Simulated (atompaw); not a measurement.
**Pseudopotential generation for Fr (Z = 87): PAW (atompaw), PBE, scalar-relativistic.**

atompaw 4.2.0.5 was run on this input:

```
Fr 87
GGA-PBE scalarrelativistic loggrid 2001 logderivrange -4 5 226
7 7 6 4 0 0
7 0 0
7 1 1
6 2 0
0 0 0
c
c
c
c
c
v
v
c
c
c
c
v
v
c
c
c
v
c
2
3.00 2.30 2.05 2.10
n
n
y
2.55
n
bloechl sinc
bessel
PWSCFOUT
UPFDX 0.0125d0 UPFXMIN -7.d0 UPFZMESH 87.d0
END
```

Command:

```bash
atompaw < Fr.input > Fr.log
```

Resulting log (summary file):

```
Completed calculations for Fr (AE)

 Exchange-correlation type: GGA, Perdew-Burke-Ernzerhof

 Radial integration grid is logarithmic
 r0 =   7.9439872E-05 h =   6.9112689E-03   n =      2001 rmax =   8.0000000E+01

 Scalar relativistic calculation

 AEatom converged in 105 iterations
   nz     =  87.00
   delta  =       1.226837237152E-15

 All Electron Orbital energies:
  n  l      occupancy      energy
  1  0      2.0000000E+00 -7.4543674E+03
  2  0      2.0000000E+00 -1.3637546E+03
  3  0      2.0000000E+00 -3.3648003E+02
  4  0      2.0000000E+00 -8.1492804E+01
  5  0      2.0000000E+00 -1.6410515E+01
  6  0      2.0000000E+00 -2.2005100E+00
  7  0      0.0000000E+00 -2.1560973E-01
  2  1      6.0000000E+00 -1.1522318E+03
  3  1      6.0000000E+00 -2.7689555E+02
  4  1      6.0000000E+00 -6.2000066E+01
  5  1      6.0000000E+00 -1.0659738E+01
  6  1      6.0000000E+00 -1.0025836E+00
  7  1      1.0000000E+00 -9.3536508E-02
  3  2      1.0000000E+01 -2.2088112E+02
  4  2      1.0000000E+01 -4.0928617E+01
  5  2      1.0000000E+01 -4.3441808E+00
  6  2      0.0000000E+00 -7.4436932E-02
  4  3      1.4000000E+01 -1.8056073E+01

 Total energy
   Total                    :   -48517.08471314085909

 ---
 Completed calculations for Fr (SC)

 Exchange-correlation type: GGA, Perdew-Burke-Ernzerhof

 Radial integration grid is logarithmic
 r0 =   7.9439872E-05 h =   6.9112689E-03   n =      2001 rmax =   8.0000000E+01

 Scalar relativistic calculation

 SCatom converged in   4 iterations
   nz     =  87.00
   delta  =       9.900869566288E-14

 Valence Electron Orbital energies:
  n  l      occupancy      energy
   6  0      2.0000000E+00 -2.2005100E+00
   7  0      0.0000000E+00 -2.1560973E-01
   6  1      6.0000000E+00 -1.0025836E+00
   7  1      1.0000000E+00 -9.3536507E-02
   6  2      0.0000000E+00 -7.4436925E-02

 Total energy
   Total                    :   -48517.08471313445625
   Valence                  :     -885.29330345821359

 PAW parameters:
       lmax =            2
         rc =    3.0016088881595420
        irc =         1526
   rc_shape =    2.3083021964670469
    rc_vloc =    2.0524134897988366
    rc_core =    2.1099463986248193
   Vloc: truncated form - Vps(r)=A.sin(qr)/r for r<rc
   Projector type: Bloechl + Gram-Schmidt ortho.
   Sinc^2 compensation charge shape zeroed at   2.3083E+00

 Number of basis functions     6
 No.   n  nodes  l      Energy         Cp coeff         Occ
  1    6    5    0   -0.2200510E+01 -0.2452258E+01  0.2000000E+01
  2    7    6    0   -0.2156097E+00 -0.4271109E+01  0.0000000E+00
  3    6    4    1   -0.1002584E+01 -0.2390659E+01  0.6000000E+01
  4    7    5    1   -0.9353651E-01 -0.3050521E+01  0.1000000E+01
  5    6    3    2   -0.7443693E-01 -0.3880345E+01  0.0000000E+00
  6  999    4    2    0.2550000E+01 -0.5100110E+01  0.0000000E+00

 Eigenvalues of overlap operator (in the basis of projectors):
    1        1.27098291E-01
    2        2.75581026E-01
    3        7.94736248E-01
    4        3.09364219E+00
    5        1.41874352E+01
    6        1.48851187E+01

 Orbital leakage outside PAW augmentation regions
   orb  is_core?  %out_of_sphere
   1 0    T           0.00
   2 0    T           0.00
   3 0    T          -0.00
   4 0    T           0.00
   5 0    T           0.00
   6 0    F           3.17
   7 0    F          92.58
   2 1    T           0.00
   3 1    T           0.00
   4 1    T          -0.00
   5 1    T           0.00
   6 1    F          15.59
   7 1    F          97.79
   3 2    T           0.00
   4 2    T           0.00
   5 2    T           0.03
   6 2    F          86.04
   4 3    T           0.00

 Summary of PAW energies
   Total valence energy     :   -885.29330611265698
   Smooth energy            :     28.20950256563135
   One center               :   -913.50280867828837
   Smooth kinetic           :     12.77827466769213
   Vloc energy              :      9.96133487151009
   Smooth exch-corr         :    -12.17343846795735
   One-center xc            :   -843.48635231159938
```

The run took about 81 s on one core of a shared server CPU.
